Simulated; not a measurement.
Valence configurations of Pa III (all share [Rn]). Method: scalar-relativistic Kohn-Sham, r2SCAN, spin-polarised, spherical densities, finite nucleus; open shells are filled with parallel spins first (spin-orbit coupling, left out, can overturn this in heavy ions); meta-GGA in the generalised Kohn-Sham scheme; Fermi nuclear charge, rms radius 5.6995 fm; computed with a radial shooting solver on a logarithmic mesh with Libxc functionals. Energies are relative to 5f2 6d1; eigenvalues in eV for spin up.

5f3: E (eV) -0.442; moment (Bohr magnetons) 3; e(5f) -12.582
5f2 7s1: E (eV) -0.393; moment (Bohr magnetons) 3; e(5f) -16.821; e(7s) -15.891
5f2.5 6d0.5: E (eV) -0.382; moment (Bohr magnetons) 3; e(5f) -13.925; e(6d) -13.539
5f2 6d1: E (eV) 0.000; moment (Bohr magnetons) 3; e(5f) -15.317; e(6d) -14.261
5f1 6d2: E (eV) 1.834; moment (Bohr magnetons) 3; e(5f) -18.224; e(6d) -15.687
5f1 6d1 7s1: E (eV) 1.992; moment (Bohr magnetons) 3; e(5f) -19.894; e(6d) -16.772; e(7s) -16.815
5f2 7p1: E (eV) 4.450; moment (Bohr magnetons) 3; e(5f) -18.011; e(7p) -11.564
5f1 6d1 7p1: E (eV) 7.327; moment (Bohr magnetons) 3; e(5f) -21.116; e(6d) -17.505; e(7p) -12.001
6d1 7s2: E (eV) 8.592; moment (Bohr magnetons) 1; e(6d) -18.919; e(7s) -17.824
6d1 7s1 7p1: E (eV) 12.785; moment (Bohr magnetons) 3; e(6d) -19.994; e(7p) -13.177; e(7s) -19.150

NIST lists [Rn] 5f2 6d1 as the ground configuration; this level of theory puts 5f3 lower, by 0.442 eV. The energies are those of spherical high-spin densities, not of single terms.

Time and hardware: 10 timed runs behind this took 0.39 to 0.45 s of wall time each (median 0.4 s), on one thread (processor not recorded).
